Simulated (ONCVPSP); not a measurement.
**How hard is this curium (Cm) ONCV potential?**

curium (Cm), optimised norm-conserving Vanderbilt (ONCV), made with ONCVPSP 4.0.1 (Wu-Cohen, scalar-relativistic). Core [Xe] 4f14 5d10, reference 5f7 6s2 6p6 6d1 7s2. Waves: 6s+7s: rc 2.05 bohr, ncon 4, nbas 8, qcut 4.7 1/bohr, 2 projectors; 6p: rc 1.60 bohr, ncon 4, nbas 8, qcut 5.6 1/bohr, 1 projector; 6d: rc 3.65 bohr, ncon 4, nbas 8, qcut 3.6 1/bohr, 1 projector; 5f: rc 1.45 bohr, ncon 4, nbas 9, qcut 11.2 1/bohr, 2 projectors, debl 3.2 Ha. Local part: polynomial inside 1.05 bohr (lpopt 5, dvloc0 0 Ha). Core correction: none.

**Question.** For each optimised wave give the share of its norm inside rc, the residual kinetic energy above qcut (Ha) and the cutoffs (Ha) for errors of 10, 1, 0.1 and 0.01 mHa per electron.

**Answer.**

```
         wave  norm inside rc  residual KE  10 mHa  1 mHa  0.1 mHa  0.01 mHa
           6s           0.938      3.8e-04     7.3    9.9     27.9      44.0
           7s           0.058      2.5e-04     5.5    9.4     15.4      44.7
           6p           0.484      1.3e-03    11.9   16.9     64.4      79.4
           6d           0.704      1.0e-05     3.5    4.7      5.5       7.3
           5f           0.727      9.7e-06    43.6   51.1     56.9      64.6
f projector 2           0.081      2.5e-05    43.0   51.9     58.6      76.3
```

The occupied waves need 51 Ha and 64 Ha for 1 and 0.1 mHa. Note: ghosts flagged at negative energy: s at -264.2 eV, p at -177.5 eV, d at -30.2 eV; no localised positive-energy state flagged. A true bound ghost makes a file unfit for plane-wave use. 2 of 4 tests not solved or not reliable.

Time and hardware: the ONCVPSP run behind this needed 7.2 s of wall time on one thread (processor not recorded).
